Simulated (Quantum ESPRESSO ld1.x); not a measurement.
ld1.x (Quantum ESPRESSO 7.5) input

```
 &input
    atom='Np',
    iswitch=1,
    rel=1,
    dft='PW91',
    config='[Rn] 5f4.5 6d1 7s0.5 7p0 6f0',
    verbosity='high',
    prefix='ld1',
    max_out_wfc=37,
    file_charge='ld1.rho',
 /
```

Command: `OMP_NUM_THREADS=1 ld1.x < ld1.in > ld1.out`

Output (excerpt):

```
     Program LD1 v.7.5 starts

     --------------------------- All-electron run ----------------------------

     scalar relativistic calculation

     atomic number is 93.00
     dft =PW91   lsd =0 sic =0 latt =0  beta=0.20 tr2=1.0E-14
     Exchange-correlation= PW91
                           (   1   4   2   2   0   0   0)
     mesh =2143 r(mesh) =  99.82319 a.u. xmin = -8.00 dx = 0.00800
     1 Ry =  13.60569312 eV, c = 137.03599908

     n l     nl                  e(Ry)          e(Ha)          e(eV)
     1 0     1S 1( 2.00)   -8764.140094296   -4382.070047148-119242.2006099
     2 0     2S 1( 2.00)   -1645.724474851    -822.862237426 -22391.2221698
     2 1     2P 1( 6.00)   -1360.999070381    -680.499535190 -18517.3356923
     3 0     3S 1( 2.00)    -417.240043291    -208.620021646  -5676.8399876
     3 1     3P 1( 6.00)    -338.467773975    -169.233886988  -4605.0886647
     4 0     4S 1( 2.00)    -107.268280198     -53.634140099  -1459.4593022
     4 1     4P 1( 6.00)     -81.565662118     -40.782831059  -1109.7573681
     3 2     3D 1(10.00)    -271.545759103    -135.772879551  -3694.5682672
     5 0     5S 1( 2.00)     -24.210199699     -12.105099850   -329.3965476
     5 1     5P 1( 6.00)     -16.225310073      -8.112655037   -220.7565897
     4 2     4D 1(10.00)     -56.179417600     -28.089708800   -764.3599157
     6 0     6S 1( 2.00)      -3.977759082      -1.988879541    -54.1201694
     5 2     5D 1(10.00)      -7.947739348      -3.973869674   -108.1345026
     4 3     4F 1(14.00)     -29.412875883     -14.706437942   -400.1825631
     6 1     6P 1( 6.00)      -2.096583523      -1.048291761    -28.5254720
     5 3     5F 1( 4.50)      -0.611353367      -0.305676683     -8.3178863
     6 2     6D 1( 1.00)      -0.517284385      -0.258642193     -7.0380126
     7 0     7S 1( 0.50)      -0.652487230      -0.326243615     -8.8775410
     7 1     7P 1( 0.00)      -0.372544110      -0.186272055     -5.0687208
     6 3     6F 1( 0.00)      -0.081131347      -0.040565674     -1.1038482

     final scf error:  8.1E-15 reached in  34 iterations

     Etot =  -57538.757629 Ry,  -28769.378814 Ha, -782854.678973 eV

     Ekin =   68086.831458 Ry,   34043.415729 Ha,  926368.534532 eV
     Encl = -146001.999638 Ry,  -73000.999819 Ha,-1986458.402424 eV
     Eh   =   21343.301778 Ry,   10671.650889 Ha,  290390.414220 eV
     Exc  =    -966.891226 Ry,    -483.445613 Ha,  -13155.225301 eV
```

Run on one thread of a shared host, so times are rough (Intel(R) Xeon(R) Processor @ 2.60GHz): 0.83 s of CPU time, 1.3 s wall, 34 iterations on 2143 mesh points.
